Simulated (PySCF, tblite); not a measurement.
Parent: `[CH2:1]=[CH:2][CH2:3][P:4]([CH3:5])[PH2:6]` with C1–C2–C3–P4 105°, C2–C3–P4–C5 -166°, C3–P4–P6–H 91° and -177°, C4H10P2.

Structures optimised with GFN2-xTB, isolated species. One conformer each, not checked by frequencies here.

```
coordinate of the parent    value
                   C1=C2  1.322 Å
                   C2–C3  1.487 Å
                   C3–P4  1.878 Å
                   P4–C5  1.856 Å
                   P4–P6  2.176 Å
                C1–C2–C3   123.7°
                C2–C3–P4   109.6°
                C3–P4–C5    97.5°
                C3–P4–P6    96.9°
                C5–P4–P6    97.8°
```

Question: In one relative the bonds that all share with the parent change as follows (parent's numbers): C1–C2 -0.001, C2–C3 -0.001, C3–P4 -0.016, P4–C5 -0.018, P4–P6 +0.027 Å. Which is it?
A. `[CH2:1]=[CH:2][CH2:3][P@H+:4]([CH3:5])[PH2:6]` (charge +1) with C1–C2–C3–P4 114°, C2–C3–P4–C5 -61°, C3–P4–P6–H -72° and -166°
B. `[CH2:1]=[CH:2][CH2:3][P@@:4]([CH3:5])([PH2:6])=[S:7]` with C1–C2–C3–P4 104°, C2–C3–P4–C5 -66°, C3–P4–P6–H 73° and 165°

Answer: B. The changes in all of them (Å):

```json
{"SMILES": "C=CC[P@@](C)(P)=S", "C1–C2": "-0.001", "C2–C3": "-0.001", "C3–P4": "-0.016", "P4–C5": "-0.018", "P4–P6": "+0.027"}
{"SMILES": "C=CC[P@H+](C)P", "C1–C2": "-0.002", "C2–C3": "+0.015", "C3–P4": "-0.050", "P4–C5": "-0.046", "P4–P6": "-0.010"}
```

Atoms are paired thus: C=CC[P@@](C)(P)=S: C1 = C1, C2 = C2, C3 = C3, P4 = P4, C5 = C5, P6 = P6; C=CC[P@H+](C)P: C1 = C1, C2 = C2, C3 = C3, P4 = P4, C5 = C5, P6 = P6.

All values are computed, not measured.

Timing: 3 timed runs behind this (inputs of 16 to 17 atoms) needed 1 to 60 s of wall time each, on one thread of Arm Neoverse V1 or Intel Xeon Platinum 8488C (where recorded). Some hosts were shared, so the times are rough.
